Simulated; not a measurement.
Reactions of AlF2H3Si, SMILES `[F][Al]([F])[SiH3]`.

Program: an electronic-structure code. Geometries: PBE0-D4/def2-TZVP. ΔE: electronic, gas phase. CCSD(T)/CBS adds triple-zeta CCSD(T) − MP2 to the extrapolated MP2 energy (def2 sets, frozen cores). This one scheme is used for every species. For Br outer-core shells are correlated without core-valence functions, which leaves a few kJ/mol of doubt a bond. Scalar relativity is left out up to krypton. One conformer a species, not always the lowest.

**Question.** Order these by ΔE at CCSD(T)/CBS, lowest first. (Estimate.)
A. `[F][Al]([F])[SiH3]` + H₂S → `[F][Al]([SiH3])[SH]` + H–F
B. `[F][Al]([F])[SiH3]` + `N=C=O` → `O=C=[N][Al]([F])[F]` + SiH₄
C. `[F][Al]([F])[SiH3]` + `OBN[SiH3]` → `OBN([SiH3])[SiH3]` + `[F][AlH][F]`
D. `[F][Al]([F])[SiH3]` + `O[SiH](Br)O[SiH3]` → `[SiH3]O[SiH](Br)O[SiH3]` + `[F][AlH][F]`
E. `[F][Al]([F])[SiH3]` + HCl → `[F][Al]([F])[Cl]` + SiH₄
F. `[F][Al]([F])[SiH3]` → `[F][AlH][F]` + `[SiH2]`
G. `[F][Al]([F])[SiH3]` + `OC(F)F` → `FC(F)O[SiH3]` + `[F][AlH][F]`
H. `[F][Al]([F])[SiH3]` + H–F → `[F][Al]([F])[F]` + SiH₄

**Answer.** H (-160.6 kJ/mol), E (-141.5 kJ/mol), B (-125.1 kJ/mol), D (-96.3 kJ/mol), G (-70.7 kJ/mol), C (-39.7 kJ/mol), A (+69.9 kJ/mol), F (+245.1 kJ/mol).

Largest T1 diagnostic: 0.018, for `N=C=O`.

Wall times of runs on species here: PBE0-D4/def2-TZVP vibrational analysis (15 runs), 0.9 s to 3.5 min each. They ran on 2 to 4 threads of various AMD EPYC, Arm Neoverse and Intel Xeon processors (where recorded). Some shared hosts; development build.
